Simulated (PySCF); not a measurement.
**Effect of structural changes**

Method: PySCF 2.14.0, TDA LC-wPBE/def2-SVP excited states, vertical, gas phase. Geometry: GFN2-xTB.

Each molecule in one low-energy conformer.

Scalar relativity is left out, which matters for the atoms heavier than Zn.

(1) How does the vertical S1–T1 gap change along this series?
- N#Cc1cccc2[se]nnc12 (H replaced by CN)
- CSc1cccc2[se]nnc12 (H replaced by SCH3)
- CSc1cccc2nn[se]c12 (H replaced by SCH3)
- c1cc2nn[se]c2cn1 (CH replaced by N)

Answers

(1) 
| molecule | S1 (eV) | S1 from | f(S1) | T1 (eV) | T1 from | S1 − T1 (eV) | S0–T1 spin-orbit coupling (cm⁻¹) | S1–T1 spin-orbit coupling (cm⁻¹) |
| --- | --- | --- | --- | --- | --- | --- | --- | --- |
| N#Cc1cccc2[se]nnc12 | 3.43 | HOMO−1→LUMO | 0.003 | 2.52 | HOMO−1→LUMO | 0.91 | 232.11 | 3.30 |
| CSc1cccc2[se]nnc12 | 3.60 | HOMO−1→LUMO | 0.003 | 2.66 | HOMO−1→LUMO | 0.95 | 225.01 | 2.62 |
| CSc1cccc2nn[se]c12 | 3.56 | HOMO−1→LUMO | 0.003 | 2.62 | HOMO−1→LUMO | 0.95 | 231.82 | 3.49 |
| c1cc2nn[se]c2cn1 | 3.44 | HOMO−1→LUMO | 0.003 | 2.50 | HOMO−1→LUMO | 0.94 | 233.97 | 3.11 |

The vertical S1–T1 gap is lowest for N#Cc1cccc2[se]nnc12 and highest for CSc1cccc2[se]nnc12.

Cost: 4 timed runs behind this (inputs of 12 to 17 atoms) took 37 s to 1.7 min of wall time each, on one thread of various Arm Neoverse and Intel Xeon processors. The hosts were shared, so the times are rough.
